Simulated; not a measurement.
Reactions of C2H7ClOSi, SMILES `CO[SiH2]CCl`.

Computed with an electronic-structure code on PBE0-D4/def2-TZVP structures; ΔE is electronic, products minus reactants. CBS: MP2 limit from def2 TZ/QZ plus the TZ coupled-cluster correction, frozen cores. This one scheme is used for every species. DFT in def2-TZVPP. def2 core potentials past Kr. For Br, Ga, Sn, Te outer-core shells are correlated without core-valence functions, which leaves a few kJ/mol of doubt a bond. Scalar relativity is left out up to krypton. Each species was taken in one conformer, which may not be the lowest. Close contacts that the SMILES don't draw, and that count in the energies: Cl···Al 2.55 Å in `C[O][AlH][CH2]Cl`.

```json
{"reaction": "`CO[SiH2]CCl` + `NB(F)[TeH]` → `ClC[SiH2][TeH]` + `COB(N)F`", "HF/CBS(def2) (eV)": "-0.59", "ωB97M-V (eV)": "-0.54", "MP2/CBS(def2) (eV)": "-0.54", "CCSD/CBS(def2) (eV)": "-0.56", "CCSD(T)/CBS(def2) (eV)": "-0.55"}
{"reaction": "`CO[SiH2]CCl` → `OCC[SiH2]Cl`", "HF/CBS(def2) (eV)": "-0.36", "ωB97M-V (eV)": "-0.47", "MP2/CBS(def2) (eV)": "-0.50", "CCSD/CBS(def2) (eV)": "-0.47", "CCSD(T)/CBS(def2) (eV)": "-0.47"}
{"reaction": "`CO[SiH2]CCl` + `C#[C][SnH3]` → `ClC[SiH2][SnH3]` + `C#COC`", "HF/CBS(def2) (eV)": "1.91", "ωB97M-V (eV)": "1.67", "MP2/CBS(def2) (eV)": "1.80", "CCSD/CBS(def2) (eV)": "1.77", "CCSD(T)/CBS(def2) (eV)": "1.75"}
{"reaction": "`CO[SiH2]CCl` → `CCO[SiH2]Cl`", "HF/CBS(def2) (eV)": "-1.68", "ωB97M-V (eV)": "-1.58", "MP2/CBS(def2) (eV)": "-1.64", "CCSD/CBS(def2) (eV)": "-1.61", "CCSD(T)/CBS(def2) (eV)": "-1.59"}
{"reaction": "`CO[SiH2]CCl` + `B[NH][AlH][O]C` → `BN[SiH2]OC` + `C[O][AlH][CH2]Cl`", "HF/CBS(def2) (eV)": "-0.01", "ωB97M-V (eV)": "0.13", "MP2/CBS(def2) (eV)": "0.15", "CCSD/CBS(def2) (eV)": "0.13", "CCSD(T)/CBS(def2) (eV)": "0.15"}
{"reaction": "`CO[SiH2]CCl` → `CCl` + `CO[SiH]`", "HF/CBS(def2) (eV)": "1.70", "ωB97M-V (eV)": "1.75", "MP2/CBS(def2) (eV)": "2.00", "CCSD/CBS(def2) (eV)": "1.81", "CCSD(T)/CBS(def2) (eV)": "1.83"}
{"reaction": "`CO[SiH2]CCl` → `OC(Cl)C[SiH3]`", "HF/CBS(def2) (eV)": "1.17", "ωB97M-V (eV)": "0.91", "MP2/CBS(def2) (eV)": "0.94", "CCSD/CBS(def2) (eV)": "0.98", "CCSD(T)/CBS(def2) (eV)": "0.93"}
{"reaction": "`CO[SiH2]CCl` + `O=C[SiH2]F` → `CO[SiH2][SiH2]F` + `O=CCCl`", "HF/CBS(def2) (eV)": "0.05", "ωB97M-V (eV)": "0.11", "MP2/CBS(def2) (eV)": "0.13", "CCSD/CBS(def2) (eV)": "0.08", "CCSD(T)/CBS(def2) (eV)": "0.09"}
{"reaction": "`CO[SiH2]CCl` + HCl → `ClC[SiH2]Cl` + CH₃OH", "HF/CBS(def2) (eV)": "-0.03", "ωB97M-V (eV)": "-0.05", "MP2/CBS(def2) (eV)": "-0.08", "CCSD/CBS(def2) (eV)": "-0.05", "CCSD(T)/CBS(def2) (eV)": "-0.05"}
{"reaction": "`CO[SiH2]CCl` + `[NH2][Ga]([OH])[Br]` → `ClC[SiH2]Br` + `C[O][Ga]([NH2])[OH]`", "HF/CBS(def2) (eV)": "0.99", "ωB97M-V (eV)": "0.84", "MP2/CBS(def2) (eV)": "0.77", "CCSD/CBS(def2) (eV)": "0.81", "CCSD(T)/CBS(def2) (eV)": "0.79"}
```

Largest T1 diagnostic: 0.015, for `CO[SiH]`.

Wall-clock times of runs on species here (2 to 13 atoms): PBE0-D4/def2-TZVPP single point (24 runs), 0.2 to 7.5 s each on 2 to 4 threads; B97M-V/def2-TZVPP single point (18 runs), 0.7 to 19 s each on 2 to 4 threads; wB97M-V/def2-TZVPP single point (24 runs), 0.8 to 23 s each on 2 to 4 threads; PBE0-D4/def2-TZVP relaxation (24 runs), 0.65 to 99 s each on 2 to 4 threads, plus one NVIDIA H100 GPU for one of the runs; PBE0-D4/def2-TZVP vibrational analysis (17 runs), 1.5 s to 5.1 min each on 2 to 4 threads; CCSD(T)/def2-TZVPP single point (24 runs), 0.25 s to 6.1 min each on 2 to 4 threads, plus one NVIDIA H100 GPU for 2 of the runs. They ran on various AMD EPYC, Arm Neoverse and Intel Xeon processors (where recorded). Some hosts and some GPUs were shared, and the program was a development build.
